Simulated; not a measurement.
Question: Predict a relaxed structure of fac-V(H2O)3(CN)3 (C₃H₆N₃O₃V), charge 0, triplet, at PBE-D4/def2-SVP.

Answer: 
Cartesian coordinates in Å:
```
V 0.152 0.085 -0.166
O -0.376 -1.993 0.162
H 0.478 -2.453 0.311
H -0.678 -2.313 -0.715
C 0.395 2.113 -0.174
N 0.370 3.281 0.007
O 0.327 0.305 1.985
H 0.393 1.273 2.138
H 1.223 -0.038 2.197
C -0.345 -0.328 -2.103
N -0.828 -0.684 -3.122
O -1.951 0.576 0.027
H -2.344 0.362 -0.846
H -1.974 1.557 0.072
C 2.069 -0.608 -0.025
N 3.090 -1.134 0.254
```
Point group C3v (tolerance 0.1 Å). The metal has 6 neighbours: O 2.17 Å, C 2.04 Å, O 2.17 Å, C 2.04 Å, O 2.17 Å, C 2.04 Å. This is one stationary point.

The PBE-D4/def2-SVP relaxation behind this (16 atoms in its input) took 14 s on 4 threads of Intel Xeon 6975P-C. The host was shared with other jobs. The program was a development build.
